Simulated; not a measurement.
Nudged elastic band run: B16H3N17

The input (input.yaml):

```yaml
crystal:
  lattice:
    - [10.04, 0.0, 0.0]
    - [-5.02, 8.694895, 0.0]
    - [0.0, 0.0, 12.0]
  atoms:
    - { symbol: B, position: [-0.00769828, -0.0051472, 0.06225633] }
    - { symbol: "N", position: [0.15901541, 0.07816924, 0.06236352] }
    - { symbol: B, position: [-0.00770364, 0.24477538, 0.06221003] }
    - { symbol: "N", position: [0.15901357, 0.32816436, 0.06232897] }
    - { symbol: B, position: [-0.00763154, 0.49481563, 0.06201331] }
    - { symbol: "N", position: [0.15900639, 0.57815358, 0.06190056] }
    - { symbol: B, position: [-0.00762561, 0.74487122, 0.06205531] }
    - { symbol: "N", position: [0.15900848, 0.82817226, 0.0619564] }
    - { symbol: B, position: [0.24241699, -0.00515605, 0.06221984] }
    - { symbol: "N", position: [0.40902905, 0.07814117, 0.06224846] }
    - { symbol: B, position: [0.24233895, 0.24482835, 0.06237944] }
    - { symbol: "N", position: [0.40900987, 0.3281636, 0.06241936] }
    - { symbol: B, position: [0.24239229, 0.49487896, 0.06217349] }
    - { symbol: "N", position: [0.40902435, 0.57820362, 0.06224061] }
    - { symbol: B, position: [0.24257795, 0.74494889, 0.06145384] }
    - { symbol: "N", position: [0.40896853, 0.82814164, 0.06056733] }
    - { symbol: B, position: [0.49240356, -0.00529662, 0.06190471] }
    - { symbol: "N", position: [0.65902681, 0.07819148, 0.06119968] }
    - { symbol: B, position: [0.4923196, 0.24474477, 0.06230932] }
    - { symbol: "N", position: [0.65900171, 0.32815693, 0.0621234] }
    - { symbol: B, position: [0.49231579, 0.49487431, 0.0623113] }
    - { symbol: "N", position: [0.6590001, 0.57816611, 0.06217857] }
    - { symbol: B, position: [0.49237532, 0.74501846, 0.06183018] }
    - { symbol: "N", position: [0.65901599, 0.82815934, 0.06144357] }
    - { symbol: B, position: [0.74216036, -0.00523175, 0.06197086] }
    - { symbol: "N", position: [0.90898571, 0.07815536, 0.06223962] }
    - { symbol: B, position: [0.74224304, 0.24464113, 0.06183021] }
    - { symbol: "N", position: [0.90900684, 0.32815768, 0.06204575] }
    - { symbol: B, position: [0.7423043, 0.49480388, 0.06211556] }
    - { symbol: "N", position: [0.90900626, 0.57816361, 0.06202856] }
    - { symbol: B, position: [0.74225427, 0.74491798, 0.06194585] }
    - { symbol: "N", position: [0.909006, 0.8281711, 0.06212582] }
    - { symbol: "N", position: [0.53169251, 0.90271014, 0.36736123] }
    - { symbol: H, position: [0.56686981, 0.83201567, 0.40124011] }
    - { symbol: H, position: [0.59219516, 1.00561129, 0.40781558] }
    - { symbol: H, position: [0.41950129, 0.85846099, 0.39085901] }
basis:
  ecutwfc: 420.0
kpoints:
  mp_grid: { grid: [1, 1, 1] }
hamiltonian:
  xc: pbe
scf:
  occupations: { method: gaussian, width: 0.02 }
  lower_state_search: "off"
neb:
  images: 5
  f_tol: 0.03
  initial_path: idpp
  max_iterations: 80
  optimiser: lbfgs
  final_atoms:
    - { symbol: B, position: [-0.00762561, -0.00512878, 0.06205531] }
    - { symbol: "N", position: [0.15900848, 0.07817226, 0.0619564] }
    - { symbol: B, position: [-0.00769828, 0.2448528, 0.06225633] }
    - { symbol: "N", position: [0.15901541, 0.32816924, 0.06236352] }
    - { symbol: B, position: [-0.00770364, 0.49477538, 0.06221003] }
    - { symbol: "N", position: [0.15901357, 0.57816436, 0.06232897] }
    - { symbol: B, position: [-0.00763154, 0.74481563, 0.06201331] }
    - { symbol: "N", position: [0.15900639, 0.82815358, 0.06190056] }
    - { symbol: B, position: [0.24257795, -0.00505111, 0.06145384] }
    - { symbol: "N", position: [0.40896853, 0.07814164, 0.06056733] }
    - { symbol: B, position: [0.24241699, 0.24484395, 0.06221984] }
    - { symbol: "N", position: [0.40902905, 0.32814117, 0.06224846] }
    - { symbol: B, position: [0.24233895, 0.49482835, 0.06237944] }
    - { symbol: "N", position: [0.40900987, 0.5781636, 0.06241936] }
    - { symbol: B, position: [0.24239229, 0.74487896, 0.06217349] }
    - { symbol: "N", position: [0.40902435, 0.82820362, 0.06224061] }
    - { symbol: B, position: [0.49237532, -0.00498154, 0.06183018] }
    - { symbol: "N", position: [0.65901599, 0.07815934, 0.06144357] }
    - { symbol: B, position: [0.49240356, 0.24470338, 0.06190471] }
    - { symbol: "N", position: [0.65902681, 0.32819148, 0.06119968] }
    - { symbol: B, position: [0.4923196, 0.49474477, 0.06230932] }
    - { symbol: "N", position: [0.65900171, 0.57815693, 0.0621234] }
    - { symbol: B, position: [0.49231579, 0.74487431, 0.0623113] }
    - { symbol: "N", position: [0.6590001, 0.82816611, 0.06217857] }
    - { symbol: B, position: [0.74225427, -0.00508202, 0.06194585] }
    - { symbol: "N", position: [0.909006, 0.0781711, 0.06212582] }
    - { symbol: B, position: [0.74216036, 0.24476825, 0.06197086] }
    - { symbol: "N", position: [0.90898571, 0.32815536, 0.06223962] }
    - { symbol: B, position: [0.74224304, 0.49464113, 0.06183021] }
    - { symbol: "N", position: [0.90900684, 0.57815768, 0.06204575] }
    - { symbol: B, position: [0.7423043, 0.74480388, 0.06211556] }
    - { symbol: "N", position: [0.90900626, 0.82816361, 0.06202856] }
    - { symbol: "N", position: [0.53169251, 1.15271014, 0.36736123] }
    - { symbol: H, position: [0.56686981, 1.08201567, 0.40124011] }
    - { symbol: H, position: [0.59219516, 1.25561129, 0.40781558] }
    - { symbol: H, position: [0.41950129, 1.10846099, 0.39085901] }
  order_check: true
```

Run as:

```bash
$ dft run input.yaml --threads 2 --pin off --max-ram 5120MiB --backend cpu --events-out ev --progress --plain --runs-dir out
```

Output, in part (warnings, iteration lines):

```
NEB end point (image 0): max|allowed force component| = 2.373e-2 eV/Å (the criterion of neb.relax_end_points is 1.000e-2)
NEB end point (image 6): max|allowed force component| = 2.373e-2 eV/Å (the criterion of neb.relax_end_points is 1.000e-2)
NEB iter   1: max|band force component| = 2.555e0 eV/Å  barrier→ = 0.2994 eV  barrier← = 0.2994 eV  Δτ_max = 0.0398 Å  (49 SCF iters)
NEB iter   2: max|band force component| = 1.080e0 eV/Å  barrier→ = 0.1460 eV  barrier← = 0.1460 eV  Δτ_max = 0.0264 Å  (33 SCF iters)
NEB iter   3: max|band force component| = 7.478e-1 eV/Å  barrier→ = 0.1168 eV  barrier← = 0.1168 eV  Δτ_max = 0.0187 Å  (30 SCF iters)
NEB iter   4: max|band force component| = 5.555e-1 eV/Å  barrier→ = 0.0956 eV  barrier← = 0.0956 eV  Δτ_max = 0.0935 Å  (28 SCF iters)
NEB iter   5: max|band force component| = 9.392e-1 eV/Å  barrier→ = 0.0380 eV  barrier← = 0.0380 eV  Δτ_max = 0.0145 Å  (33 SCF iters)
NEB iter   6: max|band force component| = 3.070e-1 eV/Å  barrier→ = 0.0136 eV  barrier← = 0.0136 eV  CI = image 3  Δτ_max = 0.0056 Å  (30 SCF iters)
NEB iter   7: max|band force component| = 1.757e-1 eV/Å  barrier→ = 0.0090 eV  barrier← = 0.0090 eV  CI = image 3  Δτ_max = 0.0064 Å  (25 SCF iters)
NEB iter   8: max|band force component| = 2.400e-1 eV/Å  barrier→ = 0.0052 eV  barrier← = 0.0052 eV  CI = image 3  Δτ_max = 0.0035 Å  (25 SCF iters)
NEB iter   9: max|band force component| = 1.556e-1 eV/Å  barrier→ = 0.0042 eV  barrier← = 0.0042 eV  CI = image 3  Δτ_max = 0.0079 Å  (23 SCF iters)
NEB iter  10: max|band force component| = 8.441e-2 eV/Å  barrier→ = 0.0028 eV  barrier← = 0.0028 eV  CI = image 3  Δτ_max = 0.0077 Å  (23 SCF iters)
NEB iter  11: max|band force component| = 1.035e-1 eV/Å  barrier→ = 0.0021 eV  barrier← = 0.0021 eV  CI = image 3  Δτ_max = 0.0016 Å  (24 SCF iters)
NEB iter  12: max|band force component| = 3.649e-2 eV/Å  barrier→ = 0.0019 eV  barrier← = 0.0019 eV  CI = image 3  Δτ_max = 0.0003 Å  (21 SCF iters)
NEB iter  13: max|band force component| = 3.009e-2 eV/Å  barrier→ = 0.0018 eV  barrier← = 0.0018 eV  CI = image 3  Δτ_max = 0.0012 Å  (15 SCF iters)
NEB iter  14: max|band force component| = 2.402e-2 eV/Å  barrier→ = 0.0017 eV  barrier← = 0.0017 eV  CI = image 3  Δτ_max = 0.0480 Å  (20 SCF iters)
NEB iter  15: max|band force component| = 4.596e-2 eV/Å  barrier→ = 0.0015 eV  barrier← = 0.0015 eV  CI = image 4  Δτ_max = 0.1117 Å  (6 SCF iters)
NEB iter  16: max|band force component| = 7.062e-2 eV/Å  barrier→ = 0.0001 eV  barrier← = 0.0001 eV  CI = image 5  Δτ_max = 0.0558 Å  (31 SCF iters)
NEB iter  17: max|band force component| = 4.766e-2 eV/Å  barrier→ = 0.0001 eV  barrier← = 0.0001 eV  CI = image 5  Δτ_max = 0.0554 Å  (30 SCF iters)
NEB iter  18: max|band force component| = 9.008e-3 eV/Å  barrier→ = -0.0001 eV  barrier← = -0.0001 eV  CI = image 5  CI's point: of a kind that is not told: the force calls were inconclusive, a negative curvature could not be distinguished from the path's own, the only one lies far off the path, or fixed occupations may fill a level only in part  Δτ_max = 0.0000 Å  (342 SCF iters)
```

The run converged. The band force fell under the threshold earlier too, but the program's further tests of the path sent the band on. The highest image is an end point: on this band no image between the ends rises above it. Inner images lie up to 0.002 eV below the lower end, so the ends aren't the lowest states on this path. Limits of this set-up: coarse k mesh, slab without dipole correction, no dispersion correction for a molecule that may bind weakly, a typed lattice constant that wasn't relaxed here.

Final band:

| image | path coordinate (Å) | energy (eV) |
| --- | --- | --- |
| 0 | 0.00 | 0.000 |
| 1 | 0.80 | -0.001 |
| 2 | 1.61 | -0.001 |
| 3 | 2.41 | -0.002 |
| 4 | 3.22 | -0.001 |
| 5 | 4.02 | 0.000 |
| 6 | 4.78 | 0.000 |

The run took 9.6 min on 2 threads of Arm Neoverse V2, with other jobs on the host, peak memory 1.5 GiB.
